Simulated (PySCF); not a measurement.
PySCF was given this input:
```python
from pyscf import gto, scf, dft, solvent

mol = gto.M(
    atom='''
Si   -0.936877    0.015578    0.350435
F    -1.579760   -1.182532   -0.464303
F    -1.504804    1.305716   -0.374525
Br    1.205994   -0.037276    0.026239
H    -1.332436   -0.022101    1.724991
''',
    basis='6-31g',
    charge=0,
    spin=0,
    verbose=4,
)

mf = dft.RKS(mol)
mf.xc = 'b3lyp'
mf = mf.PCM()
mf.with_solvent.method = 'IEF-PCM'
mf.with_solvent.eps = 7.4257
mf.with_solvent.lebedev_order = 11
mf.kernel()
```

Q: What does this run give for the total energy, HOMO energy, nuclear repulsion energy, dipole moment?

A: 
```yaml
total_energy: -3063.6190 Eh
HOMO energy: -8.93 eV
nuclear_repulsion_energy: 345.2555 Eh
dipole_moment: 2.72 D
```
